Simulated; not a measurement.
`BCBCl` + `[GaH2][SeH]` → `ClB[SeH]` + `B[CH2][GaH2]`  (redistribution)

Computed with an electronic-structure code on PBE0-D4/def2-TZVP structures; ΔE is electronic, products minus reactants. CCSD(T)/CBS is the MP2 limit (def2-TZVPP, def2-QZVPP) plus CCSD(T) − MP2 in def2-TZVPP, frozen cores. DFT in def2-TZVPP. For Ga, Se outer-core shells are correlated without core-valence functions, which leaves a few kJ/mol of doubt a bond. Scalar relativity is left out up to krypton. Each species was taken in one conformer, which may not be the lowest.

```json
{"level": "revPBE-D4", "ΔE (kcal/mol)": "8.3"}
{"level": "B97M-V", "ΔE (kcal/mol)": "10.3"}
{"level": "r2SCAN0", "ΔE (kcal/mol)": "11.0"}
{"level": "CCSD/def2-TZVPP", "ΔE (kcal/mol)": "10.0"}
```

Problem. What does CCSD(T)/CBS give? (An estimate is asked.)

Solution. The program gave: +9.2 kcal/mol. The listed levels differ from it by -0.9, 1.1, 1.8, 0.8 kcal/mol.

Problem. What do rigid-rotor, harmonic-oscillator terms from PBE0-D4/def2-TZVP frequencies (298.15 K, 1 bar) make of the CCSD(T)/CBS value? (An estimate is asked.)

Solution. Computed: ΔZPE = -0.2 kcal/mol, ΔH = +8.9 kcal/mol, ΔS = 10 J/(mol·K), ΔG = +8.2 kcal/mol. Modes under 50 cm⁻¹ make the entropy rough.

Largest T1 diagnostic among the species: 0.012.

From r2SCAN to r2SCAN0 (25 % exact exchange), in def2-TZVPP and without D4, ΔE moves by +0.8 kcal/mol. In def2-TZVPP, CCSD(T) changes the Hartree–Fock value by −6.2 kcal/mol (the triples alone add −0.9 kcal/mol) and MP2 changes it by −6.9 kcal/mol. At CCSD(T), def2-SVP lies +1.8 kcal/mol from the extrapolated value and def2-TZVPP −0.1 kcal/mol.

CCSD(T)/CBS has its own doubt, a few kJ/mol and more with outer-core shells, so smaller differences from it don't rank the levels.

Wall times of runs on species here (5 to 9 atoms): revPBE-D4/def2-TZVPP single point (4 runs), 1.4 to 2.4 s each; PBE0-D4/def2-TZVPP single point (4 runs), 2 to 3.5 s each; CCSD(T)/def2-SVP single point (4 runs), 2.4 to 3 s each; MP2/def2-QZVPP single point (4 runs), 11 to 22 s each; PBE0-D4/def2-TZVP relaxation (4 runs), 12 to 43 s each; PBE0-D4/def2-TZVP vibrational analysis (4 runs), 51 s to 2 min each. They ran on 2 threads of Arm Neoverse V1 or Arm Neoverse V2 (where recorded). Some hosts were shared, so the times are rough. The program was a development build.
